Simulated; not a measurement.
Reactions of `FC(F)[O][ZnH]`.

Calculated with an electronic-structure code (gas phase, PBE0-D4/def2-TZVP geometries, no zero-point term in ΔE). CCSD(T)/CBS adds triple-zeta CCSD(T) − MP2 to the extrapolated MP2 energy (def2 sets, frozen cores). This one scheme is used for every species, atoms too. DFT in def2-TZVPP. No spin–orbit coupling; open shells (•) take unrestricted orbitals. Spin–orbit coupling would lower the free atoms: a little for C, F, O. For Ge outer-core shells are correlated without core-valence functions, so the limit isn't a true one: a few kJ/mol of doubt a bond, and 10 to 20 or more in all where bonds break to atoms. Scalar relativity is left out up to krypton. Each species was taken in one conformer, which may not be the lowest.

```csv
reaction,PBE-D4 (eV),CCSD(T)/CBS(def2) (eV)
`FC(F)[O][ZnH]` + `CCC` → `CC[CH2][ZnH]` + `OC(F)F`,1.01,1.11
`FC(F)[O][ZnH]` + `C[SiH2]O` → `C[SiH2][O][ZnH]` + `OC(F)F`,0.02,-0.02
`FC(F)[O][ZnH]` + H₂ → `FC[O][ZnH]` + H–F,-0.20,-0.34
`FC(F)[O][ZnH]` + `BNC` → `B[N](C)[ZnH]` + `OC(F)F`,0.56,0.59
`FC(F)[O][ZnH]` → C• + 2 F• + 2 H• + O• + Zn (atom),25.29,24.38
`FC(F)[O][ZnH]` + `CSC` → `CS[CH2][ZnH]` + `OC(F)F`,0.89,0.98
`FC(F)[O][ZnH]` + CH₃NH₂ → `C[NH][ZnH]` + `OC(F)F`,0.59,0.66
`FC(F)[O][ZnH]` + `[OH][GeH3]` → `[ZnH][O][GeH3]` + `OC(F)F`,0.14,0.11
```

Largest T1 diagnostic: 0.017, for Zn (atom).

Wall times of runs on species here (2 to 12 atoms): PBE-D4/def2-TZVPP single point (17 runs), 0.1 to 4.2 s each on 2 to 4 threads; PBE0-D4/def2-TZVP vibrational analysis (14 runs), 0.15 s to 2.5 min each on 2 to 4 threads, plus one NVIDIA H100 GPU for one of the runs. They ran on various AMD EPYC, Arm Neoverse and Intel Xeon processors (where recorded). Some hosts and some GPUs were shared, and the program was a development build.
